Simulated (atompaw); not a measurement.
**Pseudopotential generation for arsenic (As): PAW (atompaw), PBE, scalar-relativistic.**

The input file (atompaw 4.2.0.5):

```
As 33
GGA-PBE scalarrelativistic loggrid 1500 logderivrange -16 5 526
4 4 3 0 0 0
4 1 3
0 0 0
c
c
v
v
c
v
v
v
2
1.25 0.95 0.90 0.95
n
n
y
-2.55
n
custom rrkj gramschmidtortho sinc
3 -0.5 ultrasoft
0.85
1.25
0.70
1.25
1.25
1.25
PWSCFOUT
UPFDX 0.0125d0 UPFXMIN -7.d0 UPFZMESH 33.d0
END
```

Command:

```bash
atompaw < As.input > As.log
```

The program printed (summary file):

```
Completed calculations for As (AE)

 Exchange-correlation type: GGA, Perdew-Burke-Ernzerhof

 Radial integration grid is logarithmic
 r0 =   2.5579037E-04 h =   8.4410822E-03   n =      1500 rmax =   8.0000000E+01

 Scalar relativistic calculation

 AEatom converged in  44 iterations
   nz     =  33.00
   delta  =       9.973323633594E-17

 All Electron Orbital energies:
  n  l      occupancy      energy
  1  0      2.0000000E+00 -8.6136952E+02
  2  0      2.0000000E+00 -1.0927484E+02
  3  0      2.0000000E+00 -1.3987206E+01
  4  0      2.0000000E+00 -1.0653065E+00
  2  1      6.0000000E+00 -9.5816696E+01
  3  1      6.0000000E+00 -9.8251152E+00
  4  1      3.0000000E+00 -3.8182663E-01
  3  2      1.0000000E+01 -2.9873931E+00

 Total energy
   Total                    :    -4521.61307781470441

 ---
 Completed calculations for As (SC)

 Exchange-correlation type: GGA, Perdew-Burke-Ernzerhof

 Radial integration grid is logarithmic
 r0 =   2.5579037E-04 h =   8.4410822E-03   n =      1500 rmax =   8.0000000E+01

 Scalar relativistic calculation

 SCatom converged in   2 iterations
   nz     =  33.00
   delta  =       5.755560122093E-17

 Valence Electron Orbital energies:
  n  l      occupancy      energy
   3  0      2.0000000E+00 -1.3987206E+01
   4  0      2.0000000E+00 -1.0653065E+00
   3  1      6.0000000E+00 -9.8251152E+00
   4  1      3.0000000E+00 -3.8182663E-01
   3  2      1.0000000E+01 -2.9873931E+00

 Total energy
   Total                    :    -4521.61307781418327
   Valence                  :     -771.19715682734852

 PAW parameters:
       lmax =            2
         rc =    1.2571081397432471
        irc =         1008
   rc_shape =   0.95141291745681489
    rc_vloc =   0.90441443487670592
    rc_core =   0.95141291745681489
   Vloc: Non norm-conserving form with l= 3;e=  -5.0000E-01
   Projector type: RRKJ pseudization + Gram-Schmidt ortho.
   Sinc^2 compensation charge shape zeroed at   9.5141E-01

 Number of basis functions     6
 No.   n  nodes  l      Energy         Cp coeff         Occ
  1    3    2    0   -0.1398721E+02  0.1000000E+01  0.2000000E+01
  2    4    3    0   -0.1065307E+01 -0.1247524E+00  0.2000000E+01
  3    3    1    1   -0.9825115E+01  0.1000000E+01  0.6000000E+01
  4    4    2    1   -0.3818266E+00  0.1500308E+01  0.3000000E+01
  5    3    0    2   -0.2987393E+01  0.1000000E+01  0.1000000E+02
  6  999    1    2   -0.2550000E+01  0.8695099E-02  0.0000000E+00

 Eigenvalues of overlap operator (in the basis of projectors):
    1        4.24203697E-02
    2        5.33420620E-01
    3        9.83690831E-01
    4        1.91844746E+00
    5        8.36089190E+00
    6        2.51502609E+04

 Orbital leakage outside PAW augmentation regions
   orb  is_core?  %out_of_sphere
   1 0    T          -0.00
   2 0    T           0.00
   3 0    F           1.01
   4 0    F          85.09
   2 1    T           0.00
   3 1    F           1.87
   4 1    F          93.50
   3 2    F           6.74

 Summary of PAW energies
   Total valence energy     :   -771.41615621224196
   Smooth energy            :    198.80931791140014
   One center               :   -970.22547412364213
   Smooth kinetic           :    197.20486886762802
   Vloc energy              :    -50.43461062828054
   Smooth exch-corr         :    -39.08540435052456
   One-center xc            :   -128.12613041573752
```

The run took about 11 s on one core of a shared server CPU.
